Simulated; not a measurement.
All-electron atom: the polonium ion Po2+ in [Xe] 4f14 5d10 6s1 6p2 5f1 (not the ground configuration). Calculated with a radial shooting solver on a logarithmic mesh with Libxc functionals: Dirac Kohn-Sham, OLYP, spin-unpolarised, spherical densities, point nucleus; open shells fill j = l - 1/2 first.

Spin-orbit splittings of the eigenvalues, e(l+1/2) - e(l-1/2), with zeta = 2 splitting/(2l+1) and mean radii in bohr:

| shell | occ. | splitting (eV) | zeta (eV) | <r> j=l-1/2 | <r> j=l+1/2 |
|---|---|---|---|---|---|
| 2p | 6 | 2456 | 1638 | 0.05291 | 0.06208 |
| 3p | 6 | 552.1 | 368.1 | 0.1587 | 0.1754 |
| 3d | 10 | 116.7 | 46.68 | 0.1520 | 0.1571 |
| 4p | 6 | 137.2 | 91.45 | 0.3702 | 0.4051 |
| 4d | 10 | 25.63 | 10.25 | 0.4075 | 0.4186 |
| 4f | 14 | 6.010 | 1.717 | 0.4253 | 0.4313 |
| 5p | 6 | 27.30 | 18.20 | 0.8579 | 0.9447 |
| 5d | 10 | 3.528 | 1.411 | 1.138 | 1.175 |
| 5f | 1 | 0.03586 | 0.01025 | 4.268 | 4.323 |
| 6p | 2 | 3.538 | 2.359 | 2.234 | 2.477 |
| 6d | 0 | 0.2746 | 0.1098 | 3.707 | 3.805 |

Run time: the run behind this took 0.3 s of wall time on one thread of Arm Neoverse N1. The host was shared, so the time is rough.
